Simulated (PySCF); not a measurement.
An unknown gives this computed stick spectrum. Theory: TDDFT CAM-B3LYP/def2-SVPD, vertical, gas phase, core orbitals frozen in the response in PySCF. Geometries: GFN2-xTB, one conformer each.

```tsv
state	E (eV)	λ (nm)	f
S1	5.36	231.3	0.0024
S2	5.48	226.3	0.131
S3	5.79	214.2	0.035
S4	6.17	201.0	0.077
S5	6.21	199.8	0.017
S6	6.42	193.0	0.0028
S7	6.52	190.2	0.025
S8	6.59	188.2	0.014
```

Orbital energies (eV): HOMO-3 -10.22, HOMO-2 -9.41, HOMO-1 -8.61, HOMO -7.65, LUMO 0.53, LUMO+1 0.74, LUMO+2 0.89.

Task: Which candidate is it? All have the formula C3H11PSSi2.
A. `C=CC[SiH2]S[SiH2]P`
B. `C=C([SiH2][SiH2]P)SC`
C. `P[SiH2]S[SiH2]C1CC1`
D. `[SiH3][Si@@H](P)C1CSC1`
E. `CS/C([SiH3])=C/[SiH2]P`

Result: B. Its S1 lies at 5.36 eV; the nearest of the others has S1 at 4.95 eV. S1 is HOMO→LUMO+2 (46%), HOMO→LUMO+3 (17%), HOMO→LUMO+1 (13%). Löwdin shares by element: HOMO sulfur 49%, carbon 42%; LUMO silicon 32%, carbon 26% or more (atoms not listed hold the other 41%). At the same level the other candidates give, for their lowest levels:
- `CS/C([SiH3])=C/[SiH2]P`: 4.95 eV (f 0.303); 5.57 eV (f 0.001); 5.81 eV (f 0.005); 5.91 eV (f 0.006); 6.02 eV (f 0.000); T1 3.39 eV; HOMO -7.61, LUMO 0.07 eV
- `P[SiH2]S[SiH2]C1CC1`: 6.01 eV (f 0.013); 6.19 eV (f 0.006); 6.34 eV (f 0.006); 6.61 eV (f 0.043); 6.75 eV (f 0.021); T1 5.53 eV; HOMO -8.40, LUMO 0.84 eV
- `C=CC[SiH2]S[SiH2]P`: 5.90 eV (f 0.012); 6.11 eV (f 0.008); 6.40 eV (f 0.002); 6.49 eV (f 0.008); 6.81 eV (f 0.037); T1 4.47 eV; HOMO -8.31, LUMO 0.69 eV
- `[SiH3][Si@@H](P)C1CSC1`: 4.63 eV (f 0.000); 5.96 eV (f 0.042); 6.03 eV (f 0.056); 6.31 eV (f 0.031); 6.45 eV (f 0.018); T1 4.17 eV; HOMO -7.84, LUMO 0.64 eV

Conformer computed: `[CH2:1]=[C:2]([SiH2:3][SiH2:4][PH2:5])[S:6][CH3:7]`: C1–C2–Si3–Si4 -110°, C2–Si3–Si4–P5 159°, C1–C2–S6–C7 5°, H–P5–Si4–Si3 160°, H–P5–Si4–Si3 67°.
Triplets come from the Tamm–Dancoff approximation.

Cost: 5 timed runs behind this (TDDFT CAM-B3LYP/def2-SVPD; inputs of 18 atoms) needed 1.9 to 3.3 min of wall time each (median 2.1 min), on one thread of various Arm Neoverse and Intel Xeon processors. The hosts were shared, so the times are rough.
